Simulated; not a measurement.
Species: the curium ion Cm10+. Configuration: [Hg] 5f4 6p2. All-electron calculation, scalar-relativistic Kohn-Sham, LB94 model potential, spin-polarised, spherical densities, finite nucleus; open shells are filled with parallel spins first (spin-orbit coupling, left out, can overturn this in heavy ions); Fermi nuclear charge, rms radius 5.8153 fm. Program: a radial shooting solver on a logarithmic mesh with Libxc functionals.

Normalised radial functions P(r) = r R(r), r in bohr:

r	5p down	5d down
0.002521	0.0283	0.0004
0.003883	0.0548	0.0012
0.005981	0.1031	0.0037
0.00914	0.1825	0.0111
0.01408	0.2985	0.0319
0.02169	0.4143	0.0858
0.0334	0.4098	0.2039
0.05104	0.1146	0.3922
0.07862	-0.4292	0.5353
0.1211	-0.5238	0.2941
0.1865	0.3793	-0.4340
0.2873	0.7838	-0.7013
0.4391	-0.5954	0.3235
0.6763	-1.4534	1.3043
1.042	-0.6620	0.8952
1.605	-0.0800	0.2008
2.452	-0.0019	0.0118
3.777	0.0000	0.0001

5p down: eigenvalue -407.54 eV, 3 radial nodes at r = 0.0563, 0.161, 0.378 bohr, <r> = 0.686 bohr, 90 % of the charge inside 0.974 bohr. 5d down: eigenvalue -279.03 eV, 2 radial nodes at r = 0.147, 0.397 bohr, <r> = 0.787 bohr, 90 % of the charge inside 1.14 bohr.

Run time: the run behind this took 0.3 s of wall time on one thread (processor not recorded).
